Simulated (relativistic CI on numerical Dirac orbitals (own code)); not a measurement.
## Line list: Electric-dipole lines, Pa40+

Method of calculation: Dirac-Coulomb-Breit CI, KLI orbitals optimised for each configuration, model QED (radiative potential, 1s self-energy scaled to tabulated hydrogen-like ionisation energies), unscaled Slater integrals (own radial code, finite nucleus).

CI space (outside the closed core [Ar] 3d10): 4s2 4p6 4d10 4f5, 4s2 4p6 4d9 4f6, 4s2 4p6 4d10 4f4 5s, 4s2 4p5 4d10 4f6, 4s2 4p6 4d10 4f4 5p, 4s2 4p6 4d10 4f3 5s2, 4s2 4p6 4d10 4f3 5s 5p, 4s 4p6 4d10 4f6, 4s2 4p6 4d10 4f4 5d, 4s2 4p6 4d10 4f3 5p2, 4s2 4p6 4d10 4f3 5s 5d, 4p6 4d10 4f7, 4s2 4p6 4d10 4f4 6p. Levels of other configurations are missing.

```
λ vac (Å)                           Lower                          Upper   A (s⁻¹)  E lower (eV)  E upper (eV)
   36.923    4s2 4p6 4d10 4f5 4G°_5/2 [1]   4s2 4p6 4d9 4f6 4D_7/2 [379]  1.39e+10         0.000       335.795
   37.695    4s2 4p6 4d10 4f5 4G°_5/2 [1]   4s2 4p6 4d9 4f6 4F_3/2 [297]  3.08e+11         0.000       328.915
   37.755    4s2 4p6 4d10 4f5 6H°_7/2 [2]   4s2 4p6 4d9 4f6 4G_9/2 [394]  7.10e+09         8.791       337.183
   37.777    4s2 4p6 4d10 4f5 4G°_5/2 [1]   4s2 4p6 4d9 4f6 6F_3/2 [289]  1.28e+11         0.000       328.202
   37.900    4s2 4p6 4d10 4f5 4G°_5/2 [1]   4s2 4p6 4d9 4f6 4F_3/2 [279]  2.36e+10         0.000       327.138
   37.960    4s2 4p6 4d10 4f5 6H°_7/2 [2]   4s2 4p6 4d9 4f6 4F_5/2 [374]  1.37e+11         8.791       335.411
   38.141    4s2 4p6 4d10 4f5 6H°_5/2 [3]   4s2 4p6 4d9 4f6 4F_5/2 [374]  4.23e+10        10.343       335.411
   38.159    4s2 4p6 4d10 4f5 6H°_7/2 [2]   4s2 4p6 4d9 4f6 4H_7/2 [349]  8.21e+09         8.791       333.706
   38.231    4s2 4p6 4d10 4f5 6F°_3/2 [4]   4s2 4p6 4d9 4f6 4F_5/2 [374]  1.61e+10        11.108       335.411
   38.268    4s2 4p6 4d10 4f5 6H°_9/2 [6]  4s2 4p6 4d9 4f6 4G_11/2 [397]  1.65e+10        13.340       337.329
   38.338   4s2 4p6 4d10 4f5 2L°_15/2 [7]  4s2 4p6 4d9 4f6 4H_13/2 [399]  7.43e+09        14.015       337.409
   38.346   4s2 4p6 4d10 4f5 2L°_15/2 [7]  4s2 4p6 4d9 4f6 4L_17/2 [398]  1.49e+10        14.015       337.341
   38.380    4s2 4p6 4d10 4f5 6F°_3/2 [4]   4s2 4p6 4d9 4f6 4F_3/2 [357]  1.91e+10        11.108       334.153
   38.386   4s2 4p6 4d10 4f5 2L°_15/2 [7]  4s2 4p6 4d9 4f6 4H_13/2 [391]  2.85e+10        14.015       337.005
   38.403    4s2 4p6 4d10 4f5 6F°_3/2 [4]   4s2 4p6 4d9 4f6 6D_1/2 [354]  4.58e+10        11.108       333.957
   38.405    4s2 4p6 4d10 4f5 6H°_9/2 [6]  4s2 4p6 4d9 4f6 4H_11/2 [383]  1.18e+10        13.340       336.173
   38.459    4s2 4p6 4d10 4f5 6H°_5/2 [3]   4s2 4p6 4d9 4f6 4F_3/2 [335]  3.91e+10        10.343       332.723
   38.524   4s2 4p6 4d10 4f5 6H°_11/2 [8]  4s2 4p6 4d9 4f6 4H_13/2 [391]  3.21e+10        15.171       337.005
   38.551    4s2 4p6 4d10 4f5 6F°_3/2 [4]   4s2 4p6 4d9 4f6 4F_3/2 [335]  3.71e+10        11.108       332.723
   38.560    4s2 4p6 4d10 4f5 6F°_1/2 [5]   4s2 4p6 4d9 4f6 6D_1/2 [354]  4.25e+10        12.420       333.957
   38.577   4s2 4p6 4d10 4f5 4I°_13/2 [9]  4s2 4p6 4d9 4f6 4I_15/2 [395]  8.05e+09        15.908       337.306
   38.586   4s2 4p6 4d10 4f5 6H°_11/2 [8]  4s2 4p6 4d9 4f6 4K_13/2 [386]  1.05e+10        15.171       336.492
   38.592   4s2 4p6 4d10 4f5 4I°_13/2 [9]  4s2 4p6 4d9 4f6 4G_11/2 [393]  1.15e+10        15.908       337.179
   38.597   4s2 4p6 4d10 4f5 6F°_7/2 [10]   4s2 4p6 4d9 4f6 4G_9/2 [394]  1.32e+10        15.960       337.183
   38.650   4s2 4p6 4d10 4f5 2L°_15/2 [7]  4s2 4p6 4d9 4f6 4K_17/2 [364]  2.80e+10        14.015       334.803
   38.671   4s2 4p6 4d10 4f5 6H°_11/2 [8]  4s2 4p6 4d9 4f6 4H_13/2 [377]  1.59e+10        15.171       335.785
   38.744    4s2 4p6 4d10 4f5 6H°_7/2 [2]   4s2 4p6 4d9 4f6 4H_9/2 [295]  1.28e+10         8.791       328.796
   38.870   4s2 4p6 4d10 4f5 2L°_15/2 [7]  4s2 4p6 4d9 4f6 4K_17/2 [338]  2.17e+10        14.015       332.987
   38.873    4s2 4p6 4d10 4f5 6H°_5/2 [3]   4s2 4p6 4d9 4f6 4F_7/2 [300]  1.11e+10        10.343       329.288
   38.892   4s2 4p6 4d10 4f5 4I°_13/2 [9]  4s2 4p6 4d9 4f6 4I_15/2 [363]  1.43e+10        15.908       334.703
   38.904    4s2 4p6 4d10 4f5 6H°_9/2 [6]  4s2 4p6 4d9 4f6 4G_11/2 [326]  1.56e+10        13.340       332.033
   38.971    4s2 4p6 4d10 4f5 6H°_7/2 [2]   4s2 4p6 4d9 4f6 4G_9/2 [276]  1.09e+10         8.791       326.939
   39.006   4s2 4p6 4d10 4f5 4I°_13/2 [9]  4s2 4p6 4d9 4f6 6I_15/2 [350]  1.67e+10        15.908       333.771
   39.032   4s2 4p6 4d10 4f5 6H°_11/2 [8]  4s2 4p6 4d9 4f6 6G_13/2 [337]  2.45e+10        15.171       332.820
   39.083    4s2 4p6 4d10 4f5 6H°_5/2 [3]   4s2 4p6 4d9 4f6 6F_5/2 [283]  1.19e+10        10.343       327.572
   39.136    4s2 4p6 4d10 4f5 6H°_5/2 [3]   4s2 4p6 4d9 4f6 6F_7/2 [281]  1.05e+10        10.343       327.147
   39.136    4s2 4p6 4d10 4f5 6H°_9/2 [6]  4s2 4p6 4d9 4f6 2I_11/2 [309]  8.39e+09        13.340       330.144
   39.208    4s2 4p6 4d10 4f5 6F°_1/2 [5]   4s2 4p6 4d9 4f6 6D_1/2 [291]  4.38e+10        12.420       328.637
   39.232    4s2 4p6 4d10 4f5 6F°_3/2 [4]   4s2 4p6 4d9 4f6 4F_3/2 [279]  1.86e+10        11.108       327.138
   39.275  4s2 4p6 4d10 4f5 4G°_11/2 [13]  4s2 4p6 4d9 4f6 4H_13/2 [391]  1.81e+10        21.319       337.005
   39.316    4s2 4p6 4d10 4f5 6H°_9/2 [6]  4s2 4p6 4d9 4f6 4H_11/2 [292]  1.02e+10        13.340       328.691
   39.461   4s2 4p6 4d10 4f5 4I°_13/2 [9]  4s2 4p6 4d9 4f6 2L_15/2 [307]  2.35e+10        15.908       330.105
   39.836   4s2 4p6 4d10 4f5 4I°_13/2 [9]  4s2 4p6 4d9 4f6 4I_15/2 [280]  1.02e+10        15.908       327.146
   40.022  4s2 4p6 4d10 4f5 6H°_13/2 [19]  4s2 4p6 4d9 4f6 6I_15/2 [350]  1.29e+10        23.984       333.771
   40.050  4s2 4p6 4d10 4f5 4M°_17/2 [22]  4s2 4p6 4d9 4f6 6K_19/2 [366]  1.22e+10        25.252       334.826
```

Terms are leading LS components. Brackets give the number of a level in order of energy, since labels repeat. The list gives strong lines, with weight on those to low levels, without lines whose two gauges differ by over a factor of 2.5, among the lowest 400 of 9793 levels, so that lines to higher ones, which can be the strongest, are missing. Levels whose partners in the same complex of configurations lie outside the list can be far off, and so can their lines. Rates are taken at the computed energies, electric ones in the length gauge.

At this charge energies of transitions that change n are usually good to better than 1 %, and those within a shell (Δn = 0) to a few per cent. Terms inside the open d or f shell come out 10 to 20 % too wide with unscaled integrals.

LS names give the leading component of a level, which can be under half, so a name can repeat, a term be missing and a line seem to break the LS rules.

Timing: the calculation behind this took 15 s on one thread (processor not recorded).
